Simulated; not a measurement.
Bond length: PBE against PBE0 for 7 species, 6 with Si–Si bonds and one with a short Si···Si contact (Å; each level at its own relaxed geometries; where no basis is named, def2-TZVP; DFT functionals carry a dispersion term only where D3 is named).

```
species                                                             quantity    PBE   PBE0  PBE − PBE0
-----------------------------------------------------------  ---------------  -----  -----  ----------
H2O3Si2, HSi(μ-O)3SiH cage (D3h), singlet                    Si···Si contact  2.062  2.043      +0.019
H7NSi3 (SMILES N1[SiH2][SiH2][SiH2]1), singlet               mean Si–Si bond  2.358  2.349      +0.010
Cl2H2OSi2, Cl[Si@@H]1O[Si@@H]1Cl (Cs), singlet               mean Si–Si bond  2.205  2.187      +0.019
tetrasilane (SMILES [SiH3][SiH2][SiH2][SiH3]), singlet       mean Si–Si bond  2.350  2.341      +0.009
trisilane (SMILES [SiH3][SiH2][SiH3]), singlet               mean Si–Si bond  2.349  2.341      +0.008
hexafluorodisilane (SMILES F[Si](F)(F)[Si](F)(F)F), singlet  mean Si–Si bond  2.342  2.332      +0.010
[H9Si4]+, (H3Si)3Si+, singlet                                mean Si–Si bond  2.361  2.357      +0.004
```

Over these rows PBE lies above PBE0 in 7 and below it in 0. Mean signed difference +0.011 Å (median +0.010), mean absolute 0.011 Å. Range: +0.004 ([H9Si4]+, singlet) to +0.019 (Cl2H2OSi2 and the H2O3Si2 cage); nearest: [H9Si4]+, singlet. In H2O3Si2 each Si is bonded to one H and three bridging O, which hold the two Si atoms close: its value is a distance across the cage, not an ordinary Si–Si bond, and it is included in these figures.

PBE0 is itself an approximate functional, so these are differences between two approximations. How the rows were picked: each rests on the lowest structure that PBE0 found for a species, here main-group singlets alone whose bonds of this kind lie within 0.06 Å of each other, and only if it has the bonds drawn (isomer and cluster sets apart). 8 such values of this class stand on points that pass the checks (modes over 15 cm⁻¹, clear bonding, no singlet with degenerate open orbitals and, where defined, T1 under 0.022 for singlets or 0.03 for open shells and <S²> within 0.1 of the pure value); species with a large T1 in CCSD(T) are not taken. For 8 of them PBE reaches like points (same bonds, angles within 12°, torsions within 30°, angle sums at three-coordinate atoms within 8°) that pass too. These 7, one a species, are a random draw from those not tabulated elsewhere. Differences are taken before rounding.
